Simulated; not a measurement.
Calculation: PBE0-D3(BJ)/def2-SVP // PBE-D3(BJ)/def2-SVP.

Input:
```yaml
crystal:
  periodic: [false, false, false]
  atoms:
    - { symbol: C, position_ang: [-1.779205, 0.000009, 0.000006] }
    - { symbol: C, position_ang: [-0.892035, -0.892024, -0.892023] }
    - { symbol: C, position_ang: [-0.000009, -1.779205, 0.000003] }
    - { symbol: C, position_ang: [0.892026, -0.89203, 0.892026] }
    - { symbol: C, position_ang: [0.000006, 0.000003, 1.779205] }
    - { symbol: C, position_ang: [-0.892019, 0.892033, 0.892029] }
    - { symbol: C, position_ang: [0.000009, 1.779205, -0.000003] }
    - { symbol: C, position_ang: [0.892029, 0.892021, -0.892032] }
    - { symbol: C, position_ang: [-0.000006, -0.000003, -1.779205] }
    - { symbol: C, position_ang: [1.779205, -0.000009, -0.000006] }
    - { symbol: H, position_ang: [-2.441689, 0.63127, -0.631251] }
    - { symbol: H, position_ang: [-2.441691, -0.631244, 0.631268] }
    - { symbol: H, position_ang: [-1.533615, -1.533596, -1.533593] }
    - { symbol: H, position_ang: [0.631243, -2.441695, -0.631256] }
    - { symbol: H, position_ang: [-0.631268, -2.441686, 0.631264] }
    - { symbol: H, position_ang: [1.533599, -1.533607, 1.533599] }
    - { symbol: H, position_ang: [0.63127, 0.631259, 2.441687] }
    - { symbol: H, position_ang: [-0.631253, -0.631251, 2.441694] }
    - { symbol: H, position_ang: [-1.533588, 1.533612, 1.533604] }
    - { symbol: H, position_ang: [0.631273, 2.441688, 0.631252] }
    - { symbol: H, position_ang: [-0.631248, 2.441693, -0.63126] }
    - { symbol: H, position_ang: [1.533604, 1.533591, -1.533609] }
    - { symbol: H, position_ang: [0.631246, -0.631266, -2.441692] }
    - { symbol: H, position_ang: [-0.631263, 0.631257, -2.441689] }
    - { symbol: H, position_ang: [2.441696, 0.631247, 0.631249] }
    - { symbol: H, position_ang: [2.441685, -0.631272, -0.631265] }
basis:
  gaussian: { orbitals: def2-svp }
hamiltonian:
  xc: pbe0
  dispersion: d3bj
output:
  orbitals: { seedname: orb }
  forces: true
scf:
  lower_state_search: light
magnetization:
  spin_polarized: false
```

Output:

```
Functional definition: PBE0
2312 factors; integrals over basis functions are off by at most 9.2e-4 eV
mean field evaluation 1: about -10598.8072 eV, gradient 7.1e1 eV
mean field evaluation 2: about -10586.0763 eV, gradient 1.0e2 eV
mean field evaluation 4: about -10611.6533 eV, gradient 2.5e0 eV
mean field evaluation 8: about -10612.2100 eV, gradient 8.0e-2 eV
mean field evaluation 16: about -10612.2100 eV, gradient 1.2e-5 eV
mean field -10612.21001505 eV, -389.9915248387 hartree, gradient 1.2e-5 eV, S^2 0.000000; 0 other end points of the search recorded, 0 dependent functions left out
reference -10612.21004630 eV, -389.9915259873 hartree; 38, 38 occupied and 182, 182 virtual orbitals, 2312 factors
Total energy: -10612.94847975 eV, -390.0186629160 hartree
Atom 0 at    -1.779205     0.000009     0.000006 Å, force     0.001546    -0.000000    -0.000000 eV/Å
Atom 1 at    -0.892035    -0.892024    -0.892023 Å, force     0.030035     0.030047     0.030047 eV/Å
Atom 2 at    -0.000009    -1.779205     0.000003 Å, force     0.000007     0.001533    -0.000002 eV/Å
Atom 3 at     0.892026    -0.892030     0.892026 Å, force    -0.030054     0.030044    -0.030044 eV/Å
Atom 4 at     0.000006     0.000003     1.779205 Å, force     0.000007     0.000002    -0.001533 eV/Å
Atom 5 at    -0.892019     0.892033     0.892029 Å, force     0.030035    -0.030048    -0.030047 eV/Å
Atom 6 at     0.000009     1.779205    -0.000003 Å, force     0.000007    -0.001533     0.000002 eV/Å
Atom 7 at     0.892029     0.892021    -0.892032 Å, force    -0.030054    -0.030043     0.030044 eV/Å
Atom 8 at    -0.000006    -0.000003    -1.779205 Å, force     0.000007    -0.000002     0.001533 eV/Å
Atom 9 at     1.779205    -0.000009    -0.000006 Å, force    -0.001522     0.000000     0.000000 eV/Å
Atom 10 at    -2.441689     0.631270    -0.631251 Å, force     0.164779    -0.150255     0.150254 eV/Å
Atom 11 at    -2.441691    -0.631244     0.631268 Å, force     0.164779     0.150253    -0.150255 eV/Å
Atom 12 at    -1.533615    -1.533596    -1.533593 Å, force     0.160675     0.160670     0.160670 eV/Å
Atom 13 at     0.631243    -2.441695    -0.631256 Å, force    -0.150253     0.164785     0.150256 eV/Å
Atom 14 at    -0.631268    -2.441686     0.631264 Å, force     0.150253     0.164781    -0.150253 eV/Å
Atom 15 at     1.533599    -1.533607     1.533599 Å, force    -0.160671     0.160673    -0.160673 eV/Å
Atom 16 at     0.631270     0.631259     2.441687 Å, force    -0.150256    -0.150255    -0.164783 eV/Å
Atom 17 at    -0.631253    -0.631251     2.441694 Å, force     0.150253     0.150251    -0.164783 eV/Å
Atom 18 at    -1.533588     1.533612     1.533604 Å, force     0.160672    -0.160672    -0.160671 eV/Å
Atom 19 at     0.631273     2.441688     0.631252 Å, force    -0.150256    -0.164783    -0.150255 eV/Å
Atom 20 at    -0.631248     2.441693    -0.631260 Å, force     0.150252    -0.164783     0.150252 eV/Å
Atom 21 at     1.533604     1.533591    -1.533609 Å, force    -0.160672    -0.160672     0.160674 eV/Å
Atom 22 at     0.631246    -0.631266    -2.441692 Å, force    -0.150253     0.150257     0.164784 eV/Å
Atom 23 at    -0.631263     0.631257    -2.441689 Å, force     0.150252    -0.150253     0.164782 eV/Å
Atom 24 at     2.441696     0.631247     0.631249 Å, force    -0.164787    -0.150258    -0.150258 eV/Å
Atom 25 at     2.441685    -0.631272    -0.631265 Å, force    -0.164784     0.150259     0.150259 eV/Å
Dipole moment:    -0.000000     0.000000     0.000000 e Å
```

Cost: very roughly 8 core-minutes for three runs together: this one and those of the cation and anion at the same geometry.
